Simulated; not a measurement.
All-electron atom: Fm XVI in [Hg] 5f5. Calculated with a radial shooting solver on a logarithmic mesh with Libxc functionals: non-relativistic Kohn-Sham, LDA (Slater exchange, Perdew-Wang correlation), spin-unpolarised, spherical densities, point nucleus; relativity is left out, which matters for an element this heavy.

Normalised radial functions P(r) = r R(r), r in bohr:

| r | 4d | 6s |
|---|---|---|
| 0.001227 | 0.0001 | 0.0541 |
| 0.001921 | 0.0002 | 0.0787 |
| 0.003006 | 0.0009 | 0.1095 |
| 0.004705 | 0.0031 | 0.1413 |
| 0.007364 | 0.0109 | 0.1584 |
| 0.01153 | 0.0365 | 0.1304 |
| 0.01804 | 0.1130 | 0.0210 |
| 0.02824 | 0.3103 | -0.1585 |
| 0.0442 | 0.7040 | -0.2520 |
| 0.06862 | 1.1553 | -0.0232 |
| 0.1074 | 1.0054 | 0.3425 |
| 0.1681 | -0.4427 | 0.0296 |
| 0.2631 | -1.9309 | -0.4877 |
| 0.4118 | -1.4872 | 0.3202 |
| 0.6446 | -0.3583 | 0.4628 |
| 1.009 | -0.0204 | -0.9515 |
| 1.579 | -0.0001 | -0.8081 |
| 2.472 | 0.0000 | -0.0967 |
| 3.869 | 0.0000 | -0.0010 |
| 6.055 | 0.0000 | 0.0000 |

4d: eigenvalue -1294.5 eV, 1 radial node at r = 0.151 bohr, <r> = 0.319 bohr, 90 % of the charge inside 0.468 bohr. 6s: eigenvalue -270.42 eV, 5 radial nodes at r = 0.0191, 0.0704, 0.171, 0.363, 0.750 bohr, <r> = 1.23 bohr, 90 % of the charge inside 1.69 bohr.

Timing: the calculation behind this took 0.15 s (wall time) on one thread (processor not recorded).
